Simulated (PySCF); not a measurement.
Gas-phase reaction: CH3CF3 + 4 CHF3 ⇌ 3 C2HF5 + 2 H2

Energies from PySCF, thermal terms from the rigid-rotor harmonic-oscillator model, ideal gas at 1 bar. † marks an energy on the PBE0/def2-TZVP geometry and frequencies. All species are closed-shell singlets. B3LYP is the form with VWN-RPA correlation. The harmonic model lacks anharmonicity and excited electronic states, which grow with temperature; levels with a mode under 35 cm⁻¹ are left out. Internal rotation in CH3CF3, C2HF5 is treated as a harmonic vibration of one conformer, which makes the entropy rough.

```json
[
 {"level": "B3LYP/def2-TZVP†", "ΔE electronic, kJ": "258", "ΔH°(298 K), kJ": "216", "ΔS°(298 K), J/K": "-64", "ΔG°(2500 K), kJ": "250"},
 {"level": "BLYP/def2-TZVP†", "ΔE electronic, kJ": "253", "ΔH°(298 K), kJ": "211", "ΔS°(298 K), J/K": "-64", "ΔG°(2500 K), kJ": "244"},
 {"level": "M06-2X/def2-TZVP†", "ΔE electronic, kJ": "232", "ΔH°(298 K), kJ": "190", "ΔS°(298 K), J/K": "-64", "ΔG°(2500 K), kJ": "224"},
 {"level": "PBE/def2-TZVP†", "ΔE electronic, kJ": "244", "ΔH°(298 K), kJ": "202", "ΔS°(298 K), J/K": "-64", "ΔG°(2500 K), kJ": "235"},
 {"level": "PBE0/def2-SVP†", "ΔE electronic, kJ": "244", "ΔH°(298 K), kJ": "202", "ΔS°(298 K), J/K": "-64", "ΔG°(2500 K), kJ": "235"},
 {"level": "r2SCAN/def2-TZVP†", "ΔE electronic, kJ": "232", "ΔH°(298 K), kJ": "190", "ΔS°(298 K), J/K": "-64", "ΔG°(2500 K), kJ": "223"},
 {"level": "ωB97M-V/def2-TZVP†", "ΔE electronic, kJ": "233", "ΔH°(298 K), kJ": "191", "ΔS°(298 K), J/K": "-64", "ΔG°(2500 K), kJ": "224"},
 {"level": "ωB97X-V/def2-TZVP†", "ΔE electronic, kJ": "232", "ΔH°(298 K), kJ": "190", "ΔS°(298 K), J/K": "-64", "ΔG°(2500 K), kJ": "223"}
]
```
ΔH° is lowest at ωB97X-V/def2-TZVP† and highest at B3LYP/def2-TZVP†. No reference value is set beside these.
